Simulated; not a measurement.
Reactions of H7NO3Si2, SMILES `O[SiH2]N[SiH](O)O`.

Computed with an electronic-structure code on PBE0-D4/def2-TZVP structures; ΔE is electronic, products minus reactants. CCSD(T)/CBS adds triple-zeta CCSD(T) − MP2 to the extrapolated MP2 energy (def2 sets, frozen cores). This one scheme is used for every species. Functionals use def2-TZVPP. Elements past krypton have def2 core potentials. For Br, Zr outer-core shells are correlated without core-valence functions, which leaves a few kJ/mol of doubt a bond. Scalar relativity is left out up to krypton. Each species was taken in one conformer, which may not be the lowest.

```json
{"reaction": "`O[SiH2]N[SiH](O)O` + `C[SiH2]C(F)Cl` → `O[SiH](O)N[SiH2]Cl` + `C[SiH2]C(O)F`", "CCSD/CBS(def2) (eV)": "0.01", "ωB97X-V (eV)": "-0.04", "CCSD(T)/CBS(def2) (eV)": "0.03"}
{"reaction": "`O[SiH2]N[SiH](O)O` + acetonitrile → `C[SiH](O)O` + `N#CN[SiH2]O`", "CCSD/CBS(def2) (eV)": "1.19", "ωB97X-V (eV)": "1.10", "CCSD(T)/CBS(def2) (eV)": "1.18"}
{"reaction": "`O[SiH2]N[SiH](O)O` + CH₃SH → `CS[SiH2]O` + `N[SiH](O)O`", "CCSD/CBS(def2) (eV)": "0.14", "ωB97X-V (eV)": "0.14", "CCSD(T)/CBS(def2) (eV)": "0.12"}
{"reaction": "`O[SiH2]N[SiH](O)O` + `N[SiH](O)Cl` → `O[SiH2]N[SiH](O)Cl` + `N[SiH](O)O`", "CCSD/CBS(def2) (eV)": "0.10", "ωB97X-V (eV)": "0.10", "CCSD(T)/CBS(def2) (eV)": "0.10"}
{"reaction": "`O[SiH2]N[SiH](O)O` + `OBF` → `O[SiH2]B(O)F` + `N[SiH](O)O`", "CCSD/CBS(def2) (eV)": "1.18", "ωB97X-V (eV)": "1.13", "CCSD(T)/CBS(def2) (eV)": "1.18"}
{"reaction": "`O[SiH2]N[SiH](O)O` + `C[O][Zr]([CH3])([Cl])[Cl]` → `O[SiH2]N[SiH](O)Cl` + `C[O][Zr]([CH3])([OH])[Cl]`", "CCSD/CBS(def2) (eV)": "0.49", "ωB97X-V (eV)": "0.44", "CCSD(T)/CBS(def2) (eV)": "0.49"}
{"reaction": "`O[SiH2]N[SiH](O)O` + `CC(O)N[SiH3]` → `C[SiH](O)N[SiH2]O` + `OC(O)N[SiH3]`", "CCSD/CBS(def2) (eV)": "1.31", "ωB97X-V (eV)": "1.21", "CCSD(T)/CBS(def2) (eV)": "1.30"}
{"reaction": "`O[SiH2]N[SiH](O)O` + `OC(O)(F)[SiH3]` → `O[SiH2]N[Si](O)(O)O` + `OC(F)[SiH3]`", "CCSD/CBS(def2) (eV)": "-1.60", "ωB97X-V (eV)": "-1.48", "CCSD(T)/CBS(def2) (eV)": "-1.57"}
{"reaction": "`O[SiH2]N[SiH](O)O` + `C[SiH](O)Br` → `O[SiH](O)Br` + `C[SiH](O)N[SiH2]O`", "CCSD/CBS(def2) (eV)": "0.10", "ωB97X-V (eV)": "0.09", "CCSD(T)/CBS(def2) (eV)": "0.10"}
{"reaction": "`O[SiH2]N[SiH](O)O` + `O[SiH]1C=C1` → `O[SiH2]O[SiH]1C=C1` + `N[SiH](O)O`", "CCSD/CBS(def2) (eV)": "-0.47", "ωB97X-V (eV)": "-0.42", "CCSD(T)/CBS(def2) (eV)": "-0.44"}
```

Largest T1 diagnostic: 0.016, for `C[O][Zr]([CH3])([OH])[Cl]`.

Wall-clock times of runs on species here (5 to 15 atoms): PBE0-D4/def2-TZVPP single point (26 runs), 0.35 to 10 s each on 2 to 4 threads, plus one NVIDIA H100 GPU for 6 of the runs; wB97X-V/def2-TZVPP single point (26 runs), 0.9 to 20 s each on 2 to 4 threads, plus one NVIDIA H100 GPU for 6 of the runs; CCSD(T)/def2-TZVPP single point (26 runs), 1.4 s to 6 min each on 2 to 4 threads, plus one NVIDIA H100 GPU for 8 of the runs; PBE0-D4/def2-TZVP vibrational analysis (15 runs), 7.5 s to 3 min each on 2 to 4 threads, plus one NVIDIA H100 GPU for 2 of the runs. They ran on various AMD EPYC, Arm Neoverse and Intel Xeon processors (where recorded). Some hosts and some GPUs were shared with other jobs. The program was a development build.
